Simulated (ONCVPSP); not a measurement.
# Logarithmic derivatives: uranium (U), ONCV

uranium, optimised norm-conserving Vanderbilt (ONCV), made with ONCVPSP 4.0.1 (PBE, scalar-relativistic). Core [Xe] 4f14 5d10, reference 5f3 6s2 6p6 6d1 7s1 (charge +1). Waves: 6s+7s: rc 2.65 bohr, ncon 4, nbas 8, qcut 6 1/bohr, 2 projectors; 6p: rc 2.95 bohr, ncon 5, nbas 9, qcut 3.6 1/bohr, 2 projectors, debl 1.8 Ha; 6d: rc 3.70 bohr, ncon 3, nbas 8, qcut 3.9 1/bohr, 2 projectors, debl 4 Ha; 5f: rc 1.50 bohr, ncon 3, nbas 8, qcut 9.4 1/bohr, 2 projectors, debl 1.1 Ha. Local part: polynomial inside 1.45 bohr (lpopt 5, dvloc0 0 Ha). Core correction: Teter function, fcfact 5.75, rcfact 1.45.

The phase is arctan(r·R′/R) of the radial function R(r), unwrapped; energies in Ha, scanned from -3 to 5 Ha. A pole is an energy at which the radial function vanishes at the test radius. The pseudo phase is shifted by a multiple of π to meet the all-electron one at the reference energy, and phase errors are pseudo minus all-electron; the curves can meet again beyond the range given. Levels narrower than the energy grid can be missing from the lists of poles. Where the grid stepped over a known ghost or core level, its pole and its step of π were put in at the level’s energy.

```
channel  radius (bohr)  reference energy (Ha)  poles, all-electron       poles, pseudo  unbroken range about the reference energy with phases within 0.05 rad  phase error 1 Ha above the reference energy (rad)
      s           2.69                  -0.34          -1.90, 1.83  -2.04, -1.90, 1.82                                                            -2.0 to 3.4                                             -0.000
      p           3.00                  -1.08          -0.95, 1.97   -0.95, 1.67, 2.11                                                              below 1.7                                             -0.003
      d           3.76                  -0.29    -0.11, 1.62, 4.36   -0.11, 1.62, 4.34                                                        the whole range                                             +0.009
      f           1.52                  -0.34                 1.07                1.07                                                        the whole range                                             -0.000
```

Note: ghosts flagged at negative energy: s at -55.6 eV; GHOST(+) flagged for p at 47.0 eV, d at 154.3 eV. A true bound ghost makes a file unfit for plane-wave use.

Phases in the d channel:

```tsv
E (Ha)	all-electron	pseudo
-2.98	1.442	1.442
-2.76	1.435	1.435
-2.54	1.428	1.428
-2.32	1.419	1.419
-2.10	1.409	1.409
-1.88	1.396	1.396
-1.66	1.380	1.380
-1.44	1.358	1.358
-1.22	1.327	1.327
-1.00	1.278	1.278
-0.78	1.182	1.182
-0.56	0.879	0.880
-0.34	-0.905	-0.905
-0.12	-1.555	-1.554
0.10	-1.766	-1.764
0.32	-2.068	-2.062
0.54	-3.297	-3.270
0.76	-4.294	-4.288
0.98	-4.518	-4.516
1.20	-4.613	-4.612
1.42	-4.671	-4.670
1.64	-4.716	-4.715
1.86	-4.757	-4.757
2.08	-4.806	-4.806
2.30	-4.879	-4.880
2.52	-5.042	-5.045
2.74	-5.866	-5.893
2.96	-7.379	-7.385
3.18	-7.638	-7.639
3.40	-7.726	-7.726
3.62	-7.773	-7.773
3.84	-7.804	-7.804
4.06	-7.827	-7.828
4.28	-7.847	-7.848
4.50	-7.866	-7.869
4.72	-7.886	-7.892
4.94	-7.908	-7.926
```

The phases are scanned on a grid, which can step over a narrow ghost, so a range of agreement may be shorter than given.

The ONCVPSP run behind this took 7 s on one thread (processor not recorded).
